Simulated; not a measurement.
`[NH2][Ta]([OH])(=[S])[Cl]` + CH₄ → `[CH3][Ta]([NH2])(=[S])[Cl]` + H₂O at 298.15 K and 1 bar (formal exchange of groups at a Ta–O bond).

Calculated with an electronic-structure code (gas phase, PBE0-D4/def2-TZVP geometries, no zero-point term in ΔE). CCSD(T)/CBS is the MP2 limit (def2-TZVPP, def2-QZVPP) plus CCSD(T) − MP2 in def2-TZVPP, frozen cores. This one scheme is used for every species. Elements past krypton have def2 core potentials. For Ta outer-core shells are correlated without core-valence functions, which leaves a few kJ/mol of doubt a bond. Each species was taken in one conformer, which may not be the lowest.

```csv
species,CCSD(T)/CBS energy (Eh),H − E (kJ/mol),S (J/(mol·K))
`[NH2][Ta]([OH])(=[S])[Cl]`,-1046.34802,132.3,378.5
CH₄,-40.46206,127.4,186.2
`[CH3][Ta]([NH2])(=[S])[Cl]`,-1010.37366,191.3,391.3
H₂O,-76.37941,66.4,188.7
```

H − E and S are ideal-gas, rigid-rotor, harmonic terms from PBE0-D4/def2-TZVP, for one conformer and one mirror image of each species. 1 Eh = 2625.50 kJ/mol, R = 8.31446 J/(mol·K).

Task: By hand: ΔE, ΔH, ΔS and ΔG.

Result: ΔE = (-1010.37366) + (-76.37941) − (-1046.34802) − (-40.46206) = 0.05701 Eh = 149.7 kJ/mol. Δ(H − E) = 191.3 + 66.4 − 132.3 − 127.4 = -2.0, so ΔH = 147.7 kJ/mol. ΔS = 391.3 + 188.7 − 378.5 − 186.2 = 15.3 J/(mol·K). ΔG = 147.7 − 298.15 × (15.3)/1000 = 143.1 kJ/mol.

Task: By hand: the equilibrium constant, and the temperature at which ΔG would vanish if ΔH and ΔS stayed fixed.

Result: log₁₀ K = −ΔG/(RT ln 10) = -25.1. ΔG = 0 at ΔH/ΔS = 9654 K, far beyond where these terms or the molecules hold.

ΔH outweighs TΔS. A doubt of 5 kJ/mol in ΔE shifts log₁₀ K by 0.9 here. Other conformers and mirror images would add mixing entropy, several J/(mol·K) or more a flexible species. These are equilibria of isolated gas molecules and say nothing of rates. Largest T1 diagnostic: 0.020 (customary marks: 0.02 for closed shells, 0.045 for open ones).

Wall-clock times of runs on species here (3 to 10 atoms): PBE0-D4/def2-TZVPP single point (4 runs), 0.2 to 22 s each on 2 to 4 threads, plus one NVIDIA H100 GPU for one of the runs; PBE0-D4/def2-TZVP vibrational analysis (4 runs), 0.8 s to 3.3 min each on 2 to 4 threads, plus one NVIDIA H100 GPU for one of the runs. They ran on AMD EPYC 7R13 or Arm Neoverse V2 (where recorded). Some hosts and some GPUs were shared with other jobs. The program was a development build.
